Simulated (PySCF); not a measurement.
No relativistic terms, no solvent model, equivalent nuclei averaged, single conformer. NMR shieldings at PBE0/pcSseg-1/GIAO; geometry: GFN2-xTB; PySCF.

Referencing at the same level of theory: ¹H (31.72 ppm) and ¹³C (186.93 ppm) vs TMS. Shifts are as computed. Against solution values, carbons near 30 ppm lie about +3 ppm off and those near 130 ppm about +5 ppm. Of 1211 compounds with measured shifts, 218 miss one by over three times the rms of a fit or turn the order of signals round; such compounds aren't used in these exercises. OH and NH positions are gas-phase values without hydrogen bonding to other molecules.

**Question.** Order these molecules by the shift of their most shielded carbon, lowest δ first.
A. N#CC#Cc1cn([SiH3])cn1
B. CC[SiH2]C#N
C. Oc1ccccc1F
D. C#C[P@](=O)(O)C(=C)C

**Answer.** B (7.0 ppm, sp3 CH2 bonded to Si), D (18.1 ppm, allylic methyl carbon), A (76.2 ppm, alkyne carbon), C (121.3 ppm, aromatic CH).

**Question.** Order these molecules by the shift of their most deshielded carbon-bound hydrogen, lowest δ first.
A. CC[SiH2]C#N
B. C#C[P@](=O)(O)C(=C)C
C. Oc1ccccc1F

**Answer.** A (1.35 ppm, hydrogen on a methyl carbon), B (6.25 ppm, hydrogen on a terminal =CH2 carbon), C (7.39 ppm, hydrogen on an aromatic CH).

**Question.** How many ¹³C and ¹H signals does each give (equivalence by symmetry and fast rotation, but not about amide C–N or C=N bonds)? `CC[SiH2]C#N`, `C#C[P@](=O)(O)C(=C)C`, `Oc1ccccc1F`, `N#CC#Cc1cn([SiH3])cn1`

**Answer.** CC[SiH2]C#N: 3 C, 3 H; C#C[P@](=O)(O)C(=C)C: 5 C, 5 H; Oc1ccccc1F: 6 C, 5 H; N#CC#Cc1cn([SiH3])cn1: 6 C, 3 H.

Run times: 4 timed runs behind this (PBE0/pcSseg-1 NMR shielding; inputs of 12 to 15 atoms) took 17 to 63 s of wall time each, on one thread of Arm Neoverse N1 (where recorded). Some hosts were shared with other jobs.
